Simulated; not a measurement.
Reaction (ligand exchange at the Si–N bond): `N[Si](O)(O)O` + `CCO` → `CCO[Si](O)(O)O` + NH₃

Gas-phase electronic energies from the program, PBE0-D4/def2-TZVP geometries. CBS: MP2 limit from def2 TZ/QZ plus the TZ coupled-cluster correction, frozen cores. This one scheme is used for every species. DFT in def2-TZVPP. Each species was taken in one conformer, which may not be the lowest.

Q: Is it downhill or uphill in electronic energy at CCSD(T)/CBS, and by how much? (Estimate.)

A: the program gave: Downhill: ΔE = -51.4 kJ/mol.

Q: What do these levels give: PBE-D4, r2SCAN-D4, ωB97X-V, HF/def2-TZVPP, MP2/def2-QZVPP, MP2/CBS(def2)? (Estimate.)

A: Computed: PBE-D4 -45.7, r2SCAN-D4 -50.8, ωB97X-V -50.2, HF/def2-TZVPP -52.5, MP2/def2-QZVPP -51.4, MP2/CBS(def2) -50.8 kJ/mol.

Largest T1 diagnostic among the species: 0.011.

The D4 term adds −6.6 kJ/mol with B3LYP and −4.2 kJ/mol with PBE0; it sums over pairs of atoms, weighted by their polarisabilities, and B3LYP, whose exchange is more repulsive, gets the larger term.

B3LYP here is the variant with VWN-RPA as its local correlation; programs differ in this.

Wall times of runs on species here: PBE0-D4/def2-TZVP vibrational analysis (3 runs), 7.5 to 63 s each. They ran on 2 to 4 threads of AMD EPYC 7R13 or AMD EPYC 9R45 (where recorded). Some shared hosts; development build.
